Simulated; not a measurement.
System: NH4, charge 0, multiplicity 2. 
Coordinates optimised at B3LYP-D3(BJ)/def2-TZVP:
SMILES: N.[H]
```xyz
5

N      0.1718     0.2172     0.1794
H     -0.2917    -0.4540     0.7796
H     -0.5334     0.6893    -0.3733
H      0.7830    -0.2884    -0.4502
H     -1.1605    -1.4673    -1.2118
```
Charge 0, spin multiplicity 2.

Basis-set convergence of Hartree-Fock and MP2 correlation energies (hartree) with the program. Correlated levels leave the core frozen unless marked. UHF or UKS for open shells. Spin-orbit coupling is left out. No relativistic terms.

```json
[
 {"basis": "cc-pVDZ", "functions": "34", "E(HF)": "-56.69177", "E(corr, MP2)": "-0.18792"},
 {"basis": "cc-pVTZ", "functions": "86", "E(HF)": "-56.71402", "E(corr, MP2)": "-0.23714"},
 {"basis": "cc-pVQZ", "functions": "175", "E(HF)": "-56.71906", "E(corr, MP2)": "-0.25364"}
]
```

Extrapolating the two largest sets (X = 3 and 4) as X^-3: E(corr) = (64·(-0.25364) - 27·(-0.23714))/37 = -0.2657 Eh, an estimate of the basis-set limit. The largest set recovers 95.5 % of it, the smallest 70.7 %.
